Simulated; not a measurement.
Species: Yb2+. Configuration: [Kr] 4d10 4f14 5s2 5p5 6p1 (not the ground configuration).

All-electron calculation, scalar-relativistic Kohn-Sham, LDA (Slater exchange, Perdew-Wang correlation), spin-polarised, spherical densities, point nucleus; open shells are filled with parallel spins first (spin-orbit coupling, left out, can overturn this in heavy ions). Program: a radial shooting solver on a logarithmic mesh with Libxc functionals.

Energy parts (eV):
| part | energy |
|---|---|
| total | -382299.51 |
| kinetic | 416573.78 |
| electron-nucleus | -939907.22 |
| Hartree | 148748.30 |
| exchange-correlation | -7714.37 |

Orbitals (lengths in bohr, moments of r in powers of bohr; <r^-3> diverges for s and p1/2; r(max) is where P^2 peaks):
| orbital | occ. | eigenvalue (eV) | r(max) | <r^2> | <r^-3> | <r^4> |
|---|---|---|---|---|---|---|
| 1s up | 1 | -61214.29 | 0.01238 | 0.0005304 | - | 7.568e-07 |
| 1s down | 1 | -61214.20 | 0.01238 | 0.0005304 | - | 7.568e-07 |
| 2s up | 1 | -10390.43 | 0.07063 | 0.008218 | - | 0.0001163 |
| 2s down | 1 | -10390.38 | 0.07063 | 0.008218 | - | 0.0001163 |
| 2p up | 3 | -9163.497 | 0.05757 | 0.006718 | 15960 | 0.00008926 |
| 2p down | 3 | -9163.421 | 0.05757 | 0.006718 | 15960 | 0.00008926 |
| 3s up | 1 | -2357.886 | 0.1996 | 0.05378 | - | 0.004357 |
| 3s down | 1 | -2357.842 | 0.1996 | 0.05378 | - | 0.004357 |
| 3p up | 3 | -1988.089 | 0.1967 | 0.05427 | 3481 | 0.004622 |
| 3p down | 3 | -1988.037 | 0.1967 | 0.05427 | 3481 | 0.004622 |
| 3d up | 5 | -1537.136 | 0.1602 | 0.04513 | 457.8 | 0.003600 |
| 3d down | 5 | -1537.082 | 0.1602 | 0.04513 | 457.8 | 0.003600 |
| 4s up | 1 | -480.6409 | 0.4552 | 0.2694 | - | 0.1058 |
| 4s down | 1 | -480.5557 | 0.4552 | 0.2693 | - | 0.1057 |
| 4p up | 3 | -359.2674 | 0.4765 | 0.3066 | 791.5 | 0.1411 |
| 4p down | 3 | -359.1684 | 0.4765 | 0.3064 | 791.7 | 0.1409 |
| 4d up | 5 | -199.5377 | 0.4911 | 0.3658 | 87.42 | 0.2194 |
| 4d down | 5 | -199.4000 | 0.4911 | 0.3652 | 87.50 | 0.2186 |
| 4f up | 7 | -25.0359 | 0.4832 | 0.7848 | 12.42 | 1.868 |
| 4f down | 7 | -24.7027 | 0.4828 | 0.7699 | 12.53 | 1.775 |
| 5s up | 1 | -77.2671 | 1.068 | 1.611 | - | 3.860 |
| 5s down | 1 | -76.4404 | 1.066 | 1.609 | - | 3.851 |
| 5p up | 3 | -49.1291 | 1.222 | 2.258 | 101.1 | 7.915 |
| 5p down | 2 | -48.2564 | 1.221 | 2.256 | 101.3 | 7.897 |
| 6p up | 1 | -13.4051 | 3.421 | 15.71 | 13.62 | 353.6 |
| 6p down | 0 | -12.4086 | 3.434 | 16.30 | 13.30 | 386.9 |

The highest occupied level is 6p up at -13.405 eV. Spin moment in Bohr magnetons: 2.

Run time: the run behind this needed 0.45 s of wall time on one thread (processor not recorded).
